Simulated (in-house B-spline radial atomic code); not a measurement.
Ionisation energies along the 69-electron series, configuration 1s2 2s2 2p6 3s2 3p6 3d10 4s2 4p6 4d10 4f14 5s2 5p6 5d3/2(1), as differences of self-consistent energies. Dirac energy differences include first-order Breit, QED and recoil terms. NIST's values go from ground level to ground level; the uncertainty of those that are theory runs from under 0.1 % in few-electron ions to several per cent in heavy many-electron ones. Computed with a B-spline radial code for spherical atoms: Dirac-Hartree-Fock, jj configuration that fills j = l - 1/2 first, finite nuclei.

For ions that NIST doesn't list, the configuration is carried over from the isoelectronic series.

```tsv
ion	configuration after	ionisation energy (eV)	IE/(q+1)² (eV)	-ε less Coulomb ΔSCF (eV)	Breit and QED recoil part (eV)	tabulated value (eV)	computed minus tabulated (eV)
Fm31+	[Xe] 4f14	943.9	0.92177	0.59352	-0.64606	944	-0.1
Md32+	[Xe] 4f14	?	?	?	?	?	?
No33+	[Xe] 4f14	1045.5	0.90439	0.60382	-0.74565	1045	0.5
Lr34+	[Xe] 4f14	1098.1	0.89638	0.6089	-0.79874	1098	0.1
Rf35+	[Xe] 4f14	1151.8	0.88877	0.61393	-0.85408	1151	0.8
Db36+	[Xe] 4f14	?	?	?	?	?	?
Sg37+	[Xe] 4f14	1263.0	0.87466	0.62386	-0.97171	1263	0.0
Bh38+	[Xe] 4f14	?	?	?	?	?	?
Hs39+	[Xe] 4f14	1379.0	0.86185	0.63363	-1.0989	1379	0.0
Mt40+	[Xe] 4f14	1438.8	0.85589	0.63847	-1.1663	1439	-0.2
```

Task: Fill in the row of Md32+.

Result: ionisation energy (eV): 994.1; IE/(q+1)² (eV): 0.91285; -ε less Coulomb ΔSCF (eV): 0.5987; Breit and QED recoil part (eV): -0.69477; tabulated value (eV): 994; computed minus tabulated (eV): 0.1.

Task: Fill in the row of Db36+.

Result: ionisation energy (eV): 1206.8; IE/(q+1)² (eV): 0.88154; -ε less Coulomb ΔSCF (eV): 0.61891; Breit and QED recoil part (eV): -0.91173; tabulated value (eV): 1207; computed minus tabulated (eV): -0.2.

Task: Fill in the row of Bh38+.

Result: ionisation energy (eV): 1320.4; IE/(q+1)² (eV): 0.8681; -ε less Coulomb ΔSCF (eV): 0.62876; Breit and QED recoil part (eV): -1.0341; tabulated value (eV): 1320; computed minus tabulated (eV): 0.4.

Cost: 20 timed runs behind this took 0.68 to 2 s of wall time each (median 1 s), on one thread (processor not recorded).
